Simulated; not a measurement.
Species: Pa58+. Configuration: [Ar] 3d10 4s2 4p3 (the NIST ground configuration). Calculated with a radial shooting solver on a logarithmic mesh with Libxc functionals: scalar-relativistic Kohn-Sham, r2SCAN, spin-polarised, spherical densities, finite nucleus; open shells are filled with parallel spins first (spin-orbit coupling, left out, can overturn this in heavy ions); meta-GGA in the generalised Kohn-Sham scheme; Fermi nuclear charge, rms radius 5.6995 fm. Some entries of the table are withheld. Estimate them.

| orbital | occ. | eigenvalue (hartree) | r(max) (bohr) | <1/r> (bohr^-1) |
|---|---|---|---|---|
| 1s up | 1 | -4278.409 | 0.008288 | 120.2 |
| 1s down | 1 | -4278.153 | 0.008288 | 120.2 |
| 2s up | 1 | -898.1668 | 0.04907 | 28.40 |
| 2s down | 1 | -898.1051 | 0.04908 | 28.40 |
| 2p up | 3 | -769.9600 | 0.04179 | 23.86 |
| 2p down | 3 | -769.8038 | 0.04180 | 23.86 |
| 3s up | 1 | -313.1163 | 0.1377 | 10.67 |
| 3s down | 1 | -312.9807 | 0.1377 | 10.66 |
| 3p up | 3 | -276.8920 | (1) | 9.396 |
| 3p down | 3 | -276.7217 | (2) | 9.394 |
| 3d up | 5 | -246.0971 | (3) | 8.717 |
| 3d down | 5 | -245.9166 | (4) | 8.718 |
| 4s up | 1 | -152.2308 | 0.2906 | 5.197 |
| 4s down | 1 | -151.1927 | 0.2904 | 5.206 |
| 4p up | 3 | -138.6172 | 0.3035 | 4.722 |
| 4p down | 0 | -137.5818 | 0.3033 | 4.726 |

Answer. 
(1) 3p up r(max) (bohr): 0.1397
(2) 3p down r(max) (bohr): 0.1398
(3) 3d up r(max) (bohr): 0.1138
(4) 3d down r(max) (bohr): 0.1138

Cost: the calculation behind this took 0.29 s on one thread (processor not recorded).
